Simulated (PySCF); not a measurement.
C3H3Cl2F, SMILES C/C(Cl)=C(/Cl)F. Heavy atoms are numbered as in [CH3:1]/[C:2]([Cl:3])=[C:4](\[F:5])[Cl:6]. Hydrogens are named by the atom that carries them.

Coordinates come from a TPSSh-D3(BJ)/def2-SVP optimisation.

Level of theory: PBE/def2-TZVP run with PySCF.

ESP charges are fitted to the potential on shells at 1.4 to 2.0 van der Waals radii. Atomic charges (e), one atom of each kind:

| atom | Mulliken | meta-Löwdin | ESP fit | IAO |
|---|---|---|---|---|
| C1 (CH3) | -0.33 | -0.35 | -0.45 | -0.44 |
| C2 | 0.00 | -0.05 | 0.13 | -0.07 |
| Cl3 | -0.08 | -0.03 | -0.09 | 0.00 |
| C4 | 0.17 | 0.21 | 0.02 | 0.20 |
| F5 | -0.13 | -0.22 | -0.07 | -0.23 |
| Cl6 | -0.04 | 0.01 | -0.01 | 0.04 |
| H on C1 | 0.14 | 0.14 | 0.17 | 0.17 |

Problem. Give the Mayer and Wiberg (Löwdin basis) orders of the bonds. (Estimate from the structure and the level; the computed values follow.)

Solution. 
```tsv
bond	Mayer	Wiberg
C1–C2	0.99	1.30
C2–Cl3	1.11	1.66
C2–C4	1.71	1.91
C4–F5	1.12	1.78
C4–Cl6	1.24	1.78
```
